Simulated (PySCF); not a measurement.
A side-by-side comparison of computed properties.

First species: C₅H₁₂ClPSi₂.
Geometry (GFN2-xTB, Å), atoms numbered from 1 in this order:
```xyz
21
C5H12ClPSi2 angstrom
C     -2.7468    2.2043    0.3547
C     -2.2749    1.1055    0.4145
C     -1.6939   -0.2167    0.4544
C     -1.8830   -0.9164   -0.8941
Si     0.1567   -0.0649    0.9612
C      0.8618   -1.8375    1.2247
Cl     1.3818   -2.4912   -0.3576
Si     1.4606    0.9563   -0.6755
P      3.6047    0.4498   -0.2452
H     -3.1774    3.1595    0.3089
H     -2.2275   -0.7882    1.2228
H     -1.4505   -1.9134   -0.8701
H     -2.9423   -1.0034   -1.1310
H     -1.4035   -0.3496   -1.6895
H      0.1576    0.5376    2.3124
H      1.7493   -1.8214    1.8528
H      0.1564   -2.5512    1.6433
H      1.2463    2.4122   -0.7080
H      1.2399    0.4863   -2.0494
H      4.1336    1.5247   -0.9335
H      3.6422    1.1349    0.9584
```

Second species: C7H8Cl2Si.
Structure used (GFN2-xTB), in Å, numbered top down from 1:
```
atom  x, y, z in Å
C1     3.0118    1.0524   -0.5870
C2     1.8550    0.5723   -0.1604
C3     0.8609    0.9347    0.8537
C4     0.0491   -0.1180    0.5542
Si5   -1.6025   -0.7275    1.1653
C6    -2.9295    0.3832    0.3023
Cl7   -2.6854    2.0747    0.7851
Cl8   -2.7619    0.2385   -1.4619
C9     0.9796   -0.5872   -0.5058
C10    1.0040   -1.5806   -1.3734
H11    3.4476    1.9385   -0.1562
H12    3.5585    0.5752   -1.3821
H13    0.8028    1.7409    1.5606
H14   -1.7813   -0.5268    2.6031
H15   -1.8797   -2.0983    0.7389
H16   -3.9636    0.1396    0.5386
H17    1.8190   -1.7019   -2.0665
H18    0.2069   -2.3034   -1.4204
```

Levels: PBE0/pcSseg-1 for dipole moment, HOMO energy, LUMO energy and HOMO–LUMO gap; GFN2-xTB for rotational constant A and rotational constant C. Geometries: GFN2-xTB. All species are isolated and taken at one optimised geometry, non-relativistic unless stated; the electronic structure was computed with PySCF and density fitting.

Dipoles, sizes and rotational constants follow the conformer. The torsions of the flexible species, by atom-mapped SMILES:
- `[CH:1]#[C:2][C@@H:3]([CH3:4])[Si@@H:5]([CH2:6][Cl:7])[SiH2:8][PH2:9]`: C2–C3–Si5–C6 173°, C3–Si5–C6–Cl7 85°, C3–Si5–Si8–P9 -162°, H–P9–Si8–Si5 -158°, H–P9–Si8–Si5 -65°
- `[CH2:1]=[C:2]1[CH:3]=[C:4]([SiH2:5][CH:6]([Cl:7])[Cl:8])[C:9]1=[CH2:10]`: C3–C4–Si5–C6 79°, C4–Si5–C6–Cl7 -61°

(1) Which has the higher LUMO energy?

(2) Which has the higher HOMO energy?

(3) Which has the higher dipole moment?

(4) Which of the two has the higher rotational constant A, and by how much?

(5) Which of the two has the higher rotational constant C, and by how much?

(6) Which of the two has the higher HOMO–LUMO gap, and by how much?

## Answers

(1) The first: -0.42 eV against -1.62 eV, a difference of 1.20 eV.

(2) The second: -6.93 eV against -7.41 eV, a difference of 0.48 eV.

(3) The first: 1.77 D against 1.69 D, a difference of 0.08 D.

(4) The second: 1.254 GHz against 1.069 GHz, a difference of 0.185 GHz.

(5) The second: 0.486 GHz against 0.431 GHz, a difference of 0.055 GHz.

(6) The first: 6.99 eV against 5.31 eV, a difference of 1.68 eV.

On the first: The dipole matches unit charges of opposite sign 0.37 Å apart (1 e·Å = 4.8032 D).

On the second: In atomic units the dipole is 0.66 e·bohr (1 au = 2.5417 D).

Of two timed runs behind this (PBE0/pcSseg-1 NMR shielding; inputs of 18 to 21 atoms), the shorter took 84 s of wall time and the longer 1.9 min, on one thread of Arm Neoverse N1 or Arm Neoverse V1. The hosts were shared, so the times are rough.
